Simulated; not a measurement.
Consider the formal exchange of groups at a Ge–C bond: `[OH][GeH]([Cl])[CH2]Cl` + CH₄ → `[CH3][GeH]([OH])[Cl]` + `CCl`.

Gas-phase electronic energies from the program, PBE0-D4/def2-TZVP geometries. CCSD(T)/CBS adds triple-zeta CCSD(T) − MP2 to the extrapolated MP2 energy (def2 sets, frozen cores). This one scheme is used for every species. Functionals use def2-TZVPP. B3LYP here is the variant with VWN-RPA as its local correlation; programs differ in this. For Ge outer-core shells are correlated without core-valence functions, which leaves a few kJ/mol of doubt a bond. Scalar relativity is left out up to krypton. Each species was taken in one conformer, which may not be the lowest.

```csv
level,ΔE (kJ/mol)
r2SCAN-D4,-7.3
B3LYP,-11.1
HF/def2-TZVPP,-16.3
SCS-MP2/def2-QZVPP,-8.9
```

(1) What does CCSD(T)/CBS give? (Estimate.)

Largest T1 diagnostic among the species: 0.010.

Results:

(1) The program gave: -8.5 kJ/mol. The listed levels differ from it by 1.2, -2.6, -7.8, -0.4 kJ/mol.

The D4 term adds +4.3 kJ/mol with B3LYP and +2.5 kJ/mol with PBE0; it sums over pairs of atoms, weighted by their polarisabilities, and B3LYP, whose exchange is more repulsive, gets the larger term. In def2-TZVPP, CCSD(T) changes the Hartree–Fock value by +8.1 kJ/mol (the triples alone add +1.8 kJ/mol) and MP2 changes it by +9.2 kJ/mol.

CCSD(T)/CBS has its own doubt, a few kJ/mol and more with outer-core shells, so smaller differences from it don't rank the levels.

Wall times of runs on species here (5 to 9 atoms): PBE0-D4/def2-TZVPP single point (4 runs), 0.25 to 5 s each; CCSD(T)/def2-TZVPP single point (4 runs), 0.55 s to 5.1 min each. They ran on 2 to 4 threads of Arm Neoverse V1 or Arm Neoverse V2 (where recorded). Some hosts were shared, so the times are rough. The program was a development build.
